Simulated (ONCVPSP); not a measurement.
Cutoff test, copper (Cu), ONCV

- Element: Cu
- Generator: ONCVPSP 4.0.1
- Type: optimised norm-conserving Vanderbilt (ONCV)
- Functional: PBE
- Relativity: scalar-relativistic
- Frozen core: [Ne]
- Valence charge: 19
- Reference configuration: 3s2 3p6 3d10 4s1
- Partial waves: 3s+4s: rc 1.05 bohr, ncon 3, nbas 8, qcut 11.4 1/bohr, 2 projectors; 3p: rc 1.15 bohr, ncon 4, nbas 7, qcut 9.6 1/bohr, 3 projectors, debl 2.4 Ha; 3d: rc 1.60 bohr, ncon 5, nbas 10, qcut 10.1 1/bohr, 1 projector
- Local potential: polynomial inside 0.95 bohr (lpopt 5, dvloc0 3 Ha)
- Core correction: Teter function, fcfact 4, rcfact 1.4

In the p channel the program set the typed energies aside and used -2.651, 0.250, 2.650 Ha.

Task: For each optimised wave give the share of its norm inside rc, the residual kinetic energy above qcut (Ha) and the cutoffs (Ha) for errors of 10, 1, 0.1 and 0.01 mHa per electron.

Result:

| wave | norm inside rc | residual KE | 10 mHa | 1 mHa | 0.1 mHa | 0.01 mHa |
| --- | --- | --- | --- | --- | --- | --- |
| 3s | 0.892 | 3.4e-06 | 35.4 | 46.1 | 54.4 | 61.3 |
| 4s | 0.023 | 7.8e-07 | 11.3 | 37.1 | 48.4 | 56.7 |
| 3p | 0.896 | 1.7e-04 | 33.2 | 40.8 | 54.2 | 108.8 |
| p projector 2 | 0.037 | 2.6e-05 | 24.9 | 34.5 | 42.2 | 49.8 |
| p projector 3 | 0.060 | 8.0e-05 | 28.9 | 37.9 | 45.6 | 63.5 |
| 3d | 0.843 | 3.4e-05 | 36.8 | 42.6 | 47.9 | 155.9 |

The occupied waves need 46 Ha and 54 Ha for 1 and 0.1 mHa. 2 of 4 tests not solved or not reliable.

The ONCVPSP run behind this took 3.9 s of wall time on one thread (processor not recorded).
